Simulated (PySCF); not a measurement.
Species: C₂H₉FGeSi.
Z-matrix (Å and degrees, PBE0-D3(BJ)/def2-SVP geometry), rows numbered from 1:
```
C 
C   1  1.5089
F   2  1.3903  1  109.35
Ge  2  1.9872  1  114.44  3  -118.53
Si  4  2.3793  2  106.76  1    70.81
H   1  1.1004  2  110.50  3  -176.02
H   1  1.1010  2  111.52  3    63.61
H   1  1.1015  2  110.26  3   -56.34
H   2  1.1041  1  110.24  3   117.65
H   4  1.5409  2  108.84  1  -169.62
H   4  1.5437  2  109.79  1   -50.88
H   5  1.4929  4  109.82  2    64.15
H   5  1.4950  4  110.91  2  -175.26
H   5  1.4959  4  109.65  2   -55.39
```

The closed-shell ground state was solved at several levels (PySCF, density fitting, gas phase). Relativistic effects, spin–orbit coupling among them, are left out although an element past zinc is present.

```tsv
level	basis functions	total energy (Eh)	HOMO (eV)	LUMO (eV)	gap (eV)	dipole (D)
PBE0/pcSseg-0	83	-2544.2125	-8.10	0.39	8.49	1.81
PBE0/def2-TZVP	232	-2547.4527	-7.86	0.22	8.08	1.59
PBE0/def2-SVP	137	-2546.8822	-7.85	0.43	8.28	1.60
PBE0/cc-pVTZ	293	-2547.4862	-7.84	0.22	8.06	1.57
PBE0/cc-pVDZ	132	-2547.3418	-7.76	0.49	8.25	1.53
PBE0/aug-cc-pVDZ	213	-2547.3599	-7.87	-0.21	7.66	1.63
```

Problem. What might PBE0/6-31G* (110 basis functions) give for the same quantities?

Solution. Total energy -2547.0590 Eh, HOMO -7.70 eV, LUMO 0.54 eV, gap 8.24 eV, dipole 1.57 D.

Problem. Over all these levels, which gives the widest orbital gap and which the narrowest?

Solution. PBE0/pcSseg-0 has the widest, 8.49 eV, and PBE0/aug-cc-pVDZ the narrowest, 7.66 eV. From the narrowest to the widest the HOMO moves by -0.23 eV and the LUMO by +0.60 eV.

Problem. How much does the basis alone move the frontier levels among the 7 PBE0 rows (the withheld one included)?

Solution. The HOMO by 0.40 eV and the LUMO by 0.75 eV. By rising basis size (HOMO, LUMO in eV): pcSseg-0 -8.10, 0.39; 6-31G* -7.70, 0.54; cc-pVDZ -7.76, 0.49; def2-SVP -7.85, 0.43; aug-cc-pVDZ -7.87, -0.21; def2-TZVP -7.86, 0.22; cc-pVTZ -7.84, 0.22.

Problem. How far do the dipole and the HOMO energy spread over the levels?

Solution. The dipole runs from 1.53 to 1.81 D (mean 1.62 D) and the HOMO from -8.10 to -7.70 eV.

One conformer stands for the species.

Wall time of the runs with 14 atoms in the input: PBE0/pcSseg-0 NMR shielding, 7.9 s; PBE0/6-31G* NMR shielding, 12 s; PBE0/def2-SVP NMR shielding, 15 s; PBE0/cc-pVDZ NMR shielding, 16 s; PBE0/aug-cc-pVDZ NMR shielding, 33 s; PBE0/def2-TZVP NMR shielding, 35 s; PBE0/cc-pVTZ NMR shielding, 52 s. They ran on one thread of Arm Neoverse V2. The times give a sense of scale, and aren't a controlled comparison. The hosts were shared, so the times are rough.
